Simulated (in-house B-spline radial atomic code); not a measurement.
Configurations of No II (No+), with energies counted from [Rn] 5f14 7s1. Level of theory: Dirac-Hartree-Fock, average of configuration, Fermi nucleus of rms radius 5.89892 fm; calculated with an all-electron radial atomic-structure program (B-spline basis). Energies include first-order Breit, QED and recoil terms.

Occupations are held fixed; configurations that lie above the ionisation limit could autoionise.

```csv
configuration,E - E(ref) (eV),highest orbital,its <r> (bohr)
[Rn] 5f14 (7p3/2)1,4.3142,7p3/2,5.203
[Rn] (5f5/2)5 (5f7/2)8 (6d5/2)1 7s1,7.3182,6d5/2,2.796
[Rn] 5f14 (8f7/2)1,10.32,8f7/2,24.04
[Rn] (5f5/2)5 (5f7/2)8 7s1 (9p3/2)1,15.15,9p3/2,15.99
[Rn] (5f5/2)5 (5f7/2)8 7s1 (9g9/2)1,16.984,9g9/2,55.69
[Xe] 4f14 5d10 5f14 6s2 (6p1/2)2 (6p3/2)3 (6f7/2)1 7s1,30.311,6f7/2,8.808
```

(1) Order these further configurations by energy, lowest first.
A. [Rn] 5f14 (8d5/2)1
B. [Xe] 4f14 5d10 5f14 6s2 (6p1/2)1 (6p3/2)4 7s2
C. [Xe] 4f14 5d10 5f14 6s2 (6p1/2)1 (6p3/2)4 7s1 (11p3/2)1
D. [Rn] (5f5/2)5 (5f7/2)8 7s1 (10g9/2)1
E. [Rn] 5f14 (11d3/2)1

(2) How far above the reference does [Xe] 4f14 5d10 5f14 6s2 (6p1/2)2 (6p3/2)3 7s1 (11g7/2)1 lie?

Answers

(1) A (9.3132 eV), E (10.896 eV), D (17.111 eV), B (38.288 eV), C (49.935 eV).

(2) 33.299 eV; its least bound orbital is 11g7/2 with <r> = 85.67 bohr.

Run times: 13 timed runs behind this took 2.7 to 12 s of wall time each (median 5 s), on one thread (processor not recorded).
